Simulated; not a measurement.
Isoelectronic series with 21 electrons, each ion in its NIST ground configuration. Calculated with a radial shooting solver on a logarithmic mesh with Libxc functionals: Dirac Kohn-Sham, BLYP, spin-unpolarised, spherical densities, finite nucleus; open shells fill j = l - 1/2 first; Fermi nuclear charge, rms radius of each element as measured or else 0.836 A^(1/3) + 0.57 fm. Total energies (hartree) and orbital eigenvalues (hartree) (* marks an orbital that is empty in some or all of the ions):

\begin{tabular}{lrrrrrrr}
ion & configuration & E (hartree) & 3d5/2* & 3d3/2 & 3p3/2 & 3p1/2 & 3s1/2 \\ \hline
Ra67+ & [Ar] 3d3 & -20152.8964 & -280.9463 & -287.3588 & -300.9072 & -330.2421 & -339.8470 \\
Th69+ & [Ar] 3d3 & -21243.4882 & -297.0861 & -304.1983 & -318.1632 & -351.0396 & -361.0164 \\
U71+ & [Ar] 3d3 & -22374.2417 & -313.6789 & -321.5479 & -335.9336 & -372.7203 & -383.0740 \\
Pu73+ & [Ar] 3d3 & -23547.0215 & -330.7252 & -339.4112 & -354.2221 & -395.3249 & -406.0627 \\
Cm75+ & [Ar] 3d3 & -24764.2905 & -348.2254 & -357.7920 & -373.0325 & -418.8997 & -430.0369 \\
Cf77+ & [Ar] 3d3 & -26026.7704 & -366.1805 & -376.6948 & -392.3695 & -443.4924 & -455.0209 \\
Fm79+ & [Ar] 3d3 & -27337.1435 & -384.5910 & -396.1236 & -412.2371 & -469.1593 & -481.0745 \\
No81+ & [Ar] 3d3 & -28698.2747 & -403.4572 & -416.0825 & -432.6394 & -495.9637 & -508.2628 \\
Rf83+ & [Ar] 3d3 & -30112.1332 & -422.7800 & -436.5761 & -453.5812 & -523.9735 & -536.6341 \\
Sg85+ & [Ar] 3d3 & -31582.8054 & -442.5594 & -457.6084 & -475.0665 & -553.2705 & -566.2786 \\
Hs87+ & [Ar] 3d3 & -33113.5203 & -462.7961 & -479.1840 & -497.0998 & -583.9440 & -597.2708 \\
Ds89+ & [Ar] 3d3 & -34705.8116 & -483.4915 & -501.3087 & -519.6871 & -616.0873 & -629.6502 \\
\end{tabular}

Time and hardware: 12 timed runs behind this needed 0.07 s of wall time each, on one thread (processor not recorded).
